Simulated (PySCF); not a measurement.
**A survey of ³¹P NMR shifts**

Method: shieldings: GIAO PBE0/pcSseg-1, GFN2-xTB structure, in PySCF 2.14 (a single conformation, averaged over atoms made equivalent by symmetry, fast rotation or ring inversion, relativity neglected, no solvent).

Shieldings were converted by a linear fit to measured shifts: ³¹P (scatter 18.1 ppm rms vs H3PO4, solution or neat liquid). Occasional misses reach two or three times the rms, and more in compound classes unlike the fitted ones.

(1) Give the ³¹P shifts of `PP1(=S)C=CC=C1`, `C=CP1CCP(C)CC1`.

(2) Order these by ³¹P shift, lowest first.
A. [SiH3]O[SiH2]OC[SiH2]P
B. O=Cc1cpc2ccccc2c1
C. CC=C=P[C@@H](C)CC
D. C#C[P@@](=C)(C)C(C)C
E. C[SiH2]O[Si@@H](P)O[SiH3]
F. C/C=C\P1[C@@H](C)[C@@H]1C

Answers

(1) 
```json
{"compound": "[PH2:1][P:2]1(=[S:3])[CH:4]=[CH:5][CH:6]=[CH:7]1", "environment": "P2: phosphorus bonded to 2 C, P, S, in a 5-membered ring", "δ (ppm)": "35.7"}
{"compound": "[PH2:1][P:2]1(=[S:3])[CH:4]=[CH:5][CH:6]=[CH:7]1", "environment": "P1: phosphorus bonded to P, 2 H", "δ (ppm)": "-149.6"}
{"compound": "[CH2:1]=[CH:2][P:3]1[CH2:4][CH2:5][P:6]([CH3:7])[CH2:8][CH2:9]1", "environment": "P3: phosphorus bonded to 3 C, in a 6-membered ring", "δ (ppm)": "-34.1"}
{"compound": "[CH2:1]=[CH:2][P:3]1[CH2:4][CH2:5][P:6]([CH3:7])[CH2:8][CH2:9]1", "environment": "P6: phosphorus bonded to 3 C, in a 6-membered ring", "δ (ppm)": "-46.8"}
```

(2) A (-253.8 ppm, phosphorus bonded to Si, 2 H), E (-229.8 ppm, phosphorus bonded to Si, 2 H), F (-179.6 ppm, phosphorus bonded to 3 C, in a 3-membered ring), D (-0.9 ppm, phosphorus bonded to 4 C), C (78.3 ppm, phosphorus bonded to 2 C), B (204.8 ppm, phosphorus bonded to 2 C, in a 6-membered ring).

Timing: 8 timed runs behind this (PBE0/pcSseg-1 NMR shielding; inputs of 13 to 23 atoms) took 24 s to 2.5 min of wall time each (median 61 s), on one thread of various Arm Neoverse and Intel Xeon processors (where recorded). Some hosts were shared with other jobs, which can slow a run.
